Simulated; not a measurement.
Harmonic frequencies (cm⁻¹) at PBE0-D4/def2-TZVP from the program: 59, 130, 170, 322, 415, 448, 513, 544, 593, 679, 788, 963, 1061, 1119, 1132, 1164, 1179, 1270, 1294, 1371, 1424, 1573, 3111, 3172.

Each molecule was computed in one conformer, which needn't be the lowest.

Problem. Which molecule is it?
A. `FC(F)C1OC1(F)F`
B. `F/C=C/C(F)=C\F`
C. `CC#CC(F)F`
D. `C=C(F)/C(F)=C/F`

Solution. A.

Wall times of runs on species here: PBE0-D4/def2-TZVP vibrational analysis (4 runs), 2.6 to 3.2 min each. They ran on 4 threads of various AMD EPYC and Arm Neoverse processors. Shared hosts; development build.
